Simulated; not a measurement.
Results of a calculation; reference values are marked as such.
Isoelectronic series with 26 electrons, all held in the configuration [Ar] 3d6 4s2, which need not be the ground one along the series. Code: a radial shooting solver on a logarithmic mesh with Libxc functionals. Model: Dirac Kohn-Sham, LDA (Slater exchange, Perdew-Wang correlation), spin-unpolarised, spherical densities, point nucleus; open shells fill j = l - 1/2 first. Total energies (hartree) and mean radii <r> (bohr):

ion    E (hartree)   4s1/2   3d5/2    3d3/2   3p3/2
Fe     -1270.22377   2.965   1.145    1.137  0.8621
Se8+   -2398.55037   1.297  0.5463   0.5436  0.5594
Mo16+  -3915.74325  0.8751  0.3782   0.3755  0.4099
Sn24+  -5835.47735  0.6629  0.2913   0.2884  0.3229
Ce32+   -8177.5204  0.5323  0.2373   0.2341  0.2660
Dy40+  -10968.4226  0.4428  0.2003   0.1967  0.2257
W48+   -14243.6277  0.3771  0.1733   0.1693  0.1957
Pb56+  -18051.0153  0.3263  0.1527   0.1483  0.1723
Th64+  -22456.9106  0.2855  0.1363   0.1316  0.1536
Cf72+  -27556.9272  0.2517  0.1231   0.1180  0.1383
Sg80+  -33497.4311  0.2228  0.1122   0.1066  0.1255
Fl88+  -40524.1240  0.1973  0.1030  0.09703  0.1146

Time and hardware: 12 timed runs behind this needed 0.09 to 0.11 s of wall time each (median 0.095 s), on one thread (processor not recorded).
